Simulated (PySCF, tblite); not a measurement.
C3H9PSSi.
Cartesian coordinates in Å at the GFN2-xTB level; atoms count from 1:
```
atom  x, y, z in Å
C1     2.8071   -0.0504   -1.0358
C2     1.9655   -0.2062   -0.0265
P3     0.3536    0.6101    0.0564
S4     0.2274    1.8943    1.4942
C5    -0.9024   -0.7079    0.0477
Si6   -2.6406    0.0520   -0.2001
H7     3.7941   -0.4840   -1.0316
H8     2.5305    0.5102   -1.9154
H9     2.2407   -0.7408    0.8768
H10    0.2522    1.1346   -1.2394
H11   -0.6528   -1.4240   -0.7362
H12   -0.8361   -1.2151    1.0133
H13   -3.0006    0.8476    0.9664
H14   -3.5500   -1.0799   -0.3801
H15   -2.5929    0.8675   -1.4173
```

Computed, not measured: CAM-B3LYP/def2-SVPD in PySCF (dipole) on a GFN2-xTB geometry, gas phase.

Take the most abundant isotopes and a rigid rotor. The values belong to one conformer with, in the numbering `[CH2:1]=[CH:2][P@H:3](=[S:4])[CH2:5][SiH3:6]`, C1–C2–P3–S4 -114°, C2–P3–C5–Si6 -169°.

**Question.** Give the principal moments of inertia and the rotational constants in MHz.

**Answer.** Ia = 197.44, Ib = 430.69, Ic = 582.73 u·Å²; 505379 MHz·u·Å²/I gives A = 2560, B = 1173, C = 867.3 MHz.

**Question.** Classify the top.

**Answer.** An asymmetric top: κ = (2 × 1173 − 2560 − 867.3)/(2560 − 867.3) = -0.64.

**Question.** What does the inertial defect say?

**Answer.** Not planar: Δ = Ic − Ia − Ib = -45.39 u·Å². For a rigid frame Δ = −2 Σ m c², so Σ m c² = 22.69 u·Å² lies off the ab plane: 12.39 from hydrogen and 10.31 from heavier atoms. The atom farthest from that plane is 1.70 Å away.

**Question.** Give the other two planar moments, Paa and Pbb, and the rms extents of the mass along the axes.

**Answer.** Paa = Σ m a² = (Ib + Ic − Ia)/2 = 407.99 and Pbb = Σ m b² = (Ia + Ic − Ib)/2 = 174.74 u·Å². With the mass M = 135.99 u, the rms extents √(P/M) along a, b and c are 1.73, 1.13, 0.41 Å.

**Question.** Where do the levels up to J = 4 lie, in cm⁻¹?

**Answer.** Above 0(0,0):
J = 1: 1(0,1) 0.0681, 1(1,1) 0.1143, 1(1,0) 0.1245
J = 2: 2(0,2) 0.2027, 2(1,2) 0.2402, 2(1,1) 0.2709, 2(2,1) 0.4096, 2(2,0) 0.4111
J = 3: 3(0,3) 0.4011, 3(1,3) 0.4282, 3(1,2) 0.4894, 3(2,2) 0.6138, 3(2,1) 0.6212, 3(3,1) 0.8714, 3(3,0) 0.8716
J = 4: 4(0,4) 0.6599, 4(1,4) 0.6775, 4(1,3) 0.7786, 4(2,3) 0.8849, 4(2,2) 0.9057, 4(3,2) 1.1464, 4(3,1) 1.1473, 4(4,1) 1.5034, 4(4,0) 1.5035
Those of J = 1 are B + C, A + C and A + B.

**Question.** Predict some low-J microwave lines.

**Answer.** The dipole components are |μa| = 0.35 D, |μb| = 4.51 D, |μc| = 0.16 D. Intensities carry the squares of the components, which stand as 0.01 : 1.00 : 0.00 (a : b : c). Some lines, for components of 0.1 D or more:

```tsv
type	branch	J(Ka,Kc)	MHz	lower level (cm⁻¹)
c	Q	5(1,5) ← 5(0,5)	310	0.977
c	Q	1(1,1) ← 1(0,1)	1386	0.068
c	R	1(1,0) ← 0(0,0)	3733	0.000
b	Q	4(2,2) ← 4(1,3)	3811	0.779
b	Q	2(2,1) ← 2(1,2)	5077	0.240
a	R	3(1,2) ← 2(1,1)	6551	0.271
c	Q	4(3,2) ← 4(2,2)	7214	0.906
b	Q	4(3,1) ← 4(2,2)	7243	0.906
c	Q	3(3,1) ← 3(2,1)	7503	0.621
b	Q	3(3,1) ← 3(2,2)	7723	0.614
c	R	2(2,1) ← 1(1,1)	8853	0.114
a	R	5(2,4) ← 4(2,3)	10103	0.885
a	R	5(3,2) ← 4(3,1)	10405	1.147
b	Q	4(4,0) ← 4(3,1)	10676	1.147
a	R	5(2,3) ← 4(2,2)	10807	0.906
b	R	3(2,1) ← 2(1,2)	11420	0.240
c	R	4(2,2) ← 3(1,2)	12482	0.489
c	R	4(3,2) ← 3(2,2)	15965	0.614
b	R	5(4,1) ← 4(3,2)	21012	1.146
```

**Question.** Estimate the classical rotational partition function at 25 K, 50 K and 100 K.

**Answer.** Point group C1, symmetry number σ = 1; q = (√π/σ)·√((kT/h)³/(ABC)), k/h = 20836.6 MHz/K: 13100 at 25 K, 36900 at 50 K, 104000 at 100 K.

Its GFN2-xTB frequencies are all real (lowest 46 cm⁻¹). Constants of a rigid frame at the computed geometry: no zero-point averaging, no centrifugal distortion. A rigid rotor knows nothing of internal rotation, which can split or shift real lines.

Cost: about 90 s of CPU time on one thread; the machine was shared, so the figure is rough. This is the CAM-B3LYP/def2-SVPD job that gave the dipole, with the excitations it also computed.
